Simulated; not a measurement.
Calculated with an electronic-structure code (gas phase, PBE0-D4/def2-TZVP geometries, no zero-point term in ΔE). CCSD(T)/CBS adds triple-zeta CCSD(T) − MP2 to the extrapolated MP2 energy (def2 sets, frozen cores). This one scheme is used for every species. DFT in def2-TZVPP. B3LYP here is the variant with VWN-RPA as its local correlation; programs differ in this. One conformer a species, not always the lowest.

`B[SiH]([SiH3])O[SiH3]` + `C=C=N` → `BN=C=C` + `[SiH3]O[SiH2][SiH3]`  (cleavage of the B–Si bond)

`B[SiH]([SiH3])O[SiH3]`:

Z-matrix (Å, degrees):
```
Si
Si 1 2.362
O 1 1.647 2 110.7
B 1 1.986 2 105.6 3 -124.1
H 1 1.495 2 106.0 3 118.2
H 2 1.488 1 111.5 3 67.4
H 2 1.488 1 109.4 3 -172.3
H 2 1.489 1 110.1 3 -52.7
Si 3 1.635 1 143.5 2 52.2
H 4 1.195 1 123.7 2 110.1
H 4 1.197 1 118.1 2 -65.3
H 9 1.488 3 110.1 1 -59.9
H 9 1.487 3 110.4 1 60.3
H 9 1.483 3 108.2 1 -179.7
```

`C=C=N`:

Cartesian coordinates in Å:
```
C 0.594 0.443 -0.626
C -0.309 -0.066 0.167
N -1.228 -0.465 0.859
H 1.193 1.283 -0.301
H 0.756 0.020 -1.608
H -1.007 -1.215 1.510
```

`BN=C=C`:

Cartesian coordinates in Å:
```
B -0.200 -1.134 1.565
N -0.058 -0.330 0.455
C 0.065 0.368 -0.508
C 0.199 1.131 -1.562
H -1.164 -1.835 1.642
H 0.646 -1.098 2.407
H -0.551 1.120 -2.341
H 1.062 1.777 -1.659
```

`[SiH3]O[SiH2][SiH3]`:

Cartesian coordinates in Å:
```
Si 0.992 0.865 -1.740
O -0.425 0.920 -0.929
Si -1.272 0.358 0.359
Si -0.044 -1.223 1.585
H 1.912 -0.105 -1.085
H 0.741 0.437 -3.139
H 1.615 2.212 -1.738
H -2.535 -0.255 -0.133
H -1.629 1.507 1.234
H 1.211 -0.628 2.117
H 0.308 -2.396 0.740
H -0.873 -1.691 2.730
```

```csv
level,ΔE (kJ/mol)
B3LYP-D4,-152.6
ωB97X-V,-139.3
HF/def2-QZVPP,-148.3
SCS-MP2/def2-QZVPP,-148.4
```

(1) What does CCSD(T)/CBS give? (Best estimate.)

Largest T1 diagnostic among the species: 0.017.

## Answers

(1) Computed: -141.8 kJ/mol. The listed levels differ from it by -10.8, 2.5, -6.5, -6.6 kJ/mol.

The D4 term adds +3.2 kJ/mol with B3LYP and +1.9 kJ/mol with PBE0; it sums over pairs of atoms, weighted by their polarisabilities, and B3LYP, whose exchange is more repulsive, gets the larger term.

CCSD(T)/CBS has its own doubt, a few kJ/mol and more with outer-core shells, so smaller differences from it don't rank the levels.

Wall times of runs on species here (6 to 14 atoms): PBE0-D4/def2-TZVPP single point (4 runs), 0.6 to 5.5 s each; B3LYP-D4/def2-TZVPP single point (4 runs), 0.75 to 9.5 s each; MP2/def2-QZVPP single point (3 runs), 9.5 to 38 s each; CCSD(T)/def2-TZVPP single point (4 runs), 4.2 s to 11 min each; PBE0-D4/def2-TZVP vibrational analysis (3 runs), 15 s to 2.3 min each; PBE0-D4/def2-TZVP relaxation (4 runs), 7.5 s to 3.1 min each. They ran on 2 to 4 threads of Arm Neoverse V2 or Intel Xeon Platinum 8375C (where recorded). Some hosts were shared with other jobs. The program was a development build.
